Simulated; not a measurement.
## Ligand exchange: Si(CH3)2(NH2)2 + N2H4 → Si(CH3)(NH2)3 + CH5N

Species: Si(CH3)2(NH2)2, singlet; N2H4 (hydrazine) `NN`, singlet; Si(CH3)(NH2)3, singlet; CH5N (methylamine) `CN`, singlet. The partners trade CH3 for NH2: Si–CH3 and N–NH2 bonds give way to Si–NH2 and N–CH3.

Shapes, held fixed at every level: PBE0-D4/def2-TZVP. Flexible molecules stand in one conformer, not always the lowest. Programs: an electronic-structure code. The zero-point and thermal change to 298 K, harmonic and unscaled (PBE0-D4/def2-TZVP), is +1.2 kJ/mol.

```tsv
level	kind	ΔH(298 K) (kJ/mol)	less CCSD(T)/CBS estimate	core time (sum over the molecules)
r2SCAN-D4/def2-TZVPP	meta-GGA	-156.8	+3.9	38 s
PBE0-D4/def2-TZVPP	global hybrid	-150.8	+9.9	30 s
r2SCAN0-D4/def2-TZVPP	global hybrid	-159.2	+1.5	43 s
wB97X-V/def2-TZVPP	range-separated hybrid	-152.4	+8.3	67 s
B2PLYP/def2-TZVPP	double hybrid	-160.1	+0.6	52 s
CCSD(T)/def2-SVP	coupled cluster or CI	-150.8	+9.9	43 s
CCSD(T)/CBS estimate	coupled cluster or CI	-160.7	0.0	41 min
```

The highest level, CCSD(T)/CBS estimate, gives ΔH(298 K) = -160.7 kJ/mol; the levels span -160.7 to -150.8. The column of differences is taken from that level and isn't an error. No measured value is set beside it here. The CBS estimate extrapolates MP2 from def2-TZVPP and def2-QZVPP and adds CCSD(T) − MP2 in the triple-zeta set, cores frozen. Core time is wall time times threads, on shared x86 and Arm servers, and rough.

Run times: 28 of the runs behind this (inputs of 6 to 15 atoms) took 0.35 s to 2.9 min of wall time each (median 2.9 s), on 2 to 4 threads of Intel Xeon 6975P-C or Intel Xeon at 2.8 GHz (where recorded). For example: PBE0-D4/def2-TZVPP single point (4 runs), 0.75 to 2.9 s each; PBE0-D4/def2-TZVP vibrational analysis (4 runs), 9 s to 2.9 min each. This isn't a like-for-like benchmark. Some hosts were shared, so the times are rough. The program was a development build.
